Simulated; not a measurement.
Md I, 101 electrons, occupied as [Hg] 5f13 6p4 7s2 7p2 (not the ground configuration). Method: Dirac Kohn-Sham, PBEsol, spin-unpolarised, spherical densities, finite nucleus; open shells fill j = l - 1/2 first; Fermi nuclear charge, rms radius 5.89 fm (estimated from 0.836 A^(1/3) + 0.57 fm); computed with a radial shooting solver on a logarithmic mesh with Libxc functionals.

Spin-orbit splittings of the eigenvalues, e(l+1/2) - e(l-1/2), with zeta = 2 splitting/(2l+1) and mean radii in bohr:

shell  occ.  splitting (eV)  zeta (eV)  <r> j=l-1/2  <r> j=l+1/2
2p        6            6155       4103      0.03878      0.05031
3p        6            1452      968.3       0.1188       0.1395
3d       10           277.0      110.8       0.1196       0.1255
4p        6           396.1      264.1       0.2713       0.3104
4d       10           69.92      27.97       0.3038       0.3149
4f       14           19.54      5.583       0.2971       0.3024
5p        6           103.6      69.06       0.5725       0.6550
5d       10           15.24      6.095       0.7146       0.7427
5f       13           2.210     0.6314        1.035        1.070
6p        4           16.53      11.02        1.350        1.611
7p        2           1.351     0.9006        4.094        4.995

The calculation behind this took 0.21 s on one thread (processor not recorded).
